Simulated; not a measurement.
A nucleus of charge 103.25 with 102 electrons, 102 electrons, occupied as [Rn] 5f14 7s2. Calculated with a radial shooting solver on a logarithmic mesh with Libxc functionals: scalar-relativistic Kohn-Sham, PBE, spin-polarised, spherical densities, point nucleus.

Normalised radial functions P(r) = r R(r), r in bohr:

r               7s
0.0007822   0.0307
0.001254    0.0390
0.00201     0.0475
0.003223    0.0532
0.005167    0.0508
0.008284    0.0321
0.01328    -0.0090
0.02129    -0.0609
0.03413    -0.0727
0.05472     0.0139
0.08703     0.1083
0.1395     -0.0187
0.2237     -0.1391
0.3586      0.1498
0.575       0.0516
0.9218     -0.3253
1.478       0.0970
2.369       0.6372
3.798       0.4975
6.089       0.1208
9.762       0.0061

7s: eigenvalue -13.564 eV, 6 radial nodes at r = 0.0122, 0.0519, 0.134, 0.291, 0.604, 1.38 bohr, <r> = 3.07 bohr, 90 % of the charge inside 4.43 bohr.

Run time: the calculation behind this took 0.33 s on one thread (processor not recorded).
